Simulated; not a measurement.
Results at the PBE0-D4/def2-TZVP geometry: size of the dipole moment (PBE/def2-TZVPP) 1.30 D; LUMO energy (B3LYP/def2-TZVPP) -0.65 eV; LUMO energy (PBE/def2-TZVPP) -1.50 eV.

Each molecule was computed in one conformer, which needn't be the lowest.

(1) Which molecule gave them?
A. `C1=N[SiH2]C1`
B. `[CH3][Al]([OH])[SeH]`
C. `O=C([SiH3])S`
D. `O=CO[SiH2]CO`

Results:

(1) D. The others give `[CH3][Al]([OH])[SeH]`: 0.65, -0.53, -1.03; `O=C([SiH3])S`: 1.27, -1.73, -2.52; `C1=N[SiH2]C1`: 2.28, -0.80, -1.70.

B3LYP here is the variant with VWN-RPA as its local correlation; programs differ in this.

Wall-clock times of runs on species here: PBE0-D4/def2-TZVP vibrational analysis (3 runs), 1.9 to 2.1 min each. They ran on 2 to 4 threads of Arm Neoverse V1 (where recorded). Some shared hosts; development build.
